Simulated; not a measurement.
`[CH3][AlH][O][SiH2]O` + `FB(F)[SeH]` → `C[Se]B(F)F` + `O[SiH2][O][AlH2]`  (substitution at a C–Al bond)

Gas-phase electronic energies from the program, PBE0-D4/def2-TZVP geometries. CCSD(T)/CBS adds triple-zeta CCSD(T) − MP2 to the extrapolated MP2 energy (def2 sets, frozen cores). Functionals use def2-TZVPP. For Se outer-core shells are correlated without core-valence functions, which leaves a few kJ/mol of doubt a bond. Scalar relativity is left out up to krypton. One conformer a species, not always the lowest.

Problem. Is it downhill or uphill in electronic energy at CCSD(T)/CBS, and by how much? (Estimate.)

Solution. Computed: Uphill: ΔE = +48.5 kJ/mol.

Problem. What do these levels give: PBE-D4, r2SCAN0-D4, ωB97X-V, RPA@PBE/def2-TZVPP, HF/def2-TZVPP, MP2/CBS(def2)? (Best estimate.)

Solution. The calculation gave: PBE-D4 49.5, r2SCAN0-D4 52.6, ωB97X-V 47.0, RPA@PBE/def2-TZVPP 41.5, HF/def2-TZVPP 44.2, MP2/CBS(def2) 47.7 kJ/mol.

Largest T1 diagnostic among the species: 0.012.

Leaving LDA and LC-ωPBE aside and taking each functional with its dispersion term where it has one, the values, not all of them listed here, spread over 7.6 kJ/mol, from revPBE-D4 to r2SCANh-D4. LDA lies +4.1 kJ/mol from PBE without D4.

Wall-clock times of runs on species here (5 to 12 atoms): revPBE-D4/def2-TZVPP single point (4 runs), 1.1 to 2.4 s each; PBE0-D4/def2-TZVP vibrational analysis (4 runs), 52 s to 2.3 min each. They ran on 2 to 4 threads of Arm Neoverse V1 or Arm Neoverse V2 (where recorded). Some hosts were shared with other jobs. The program was a development build.
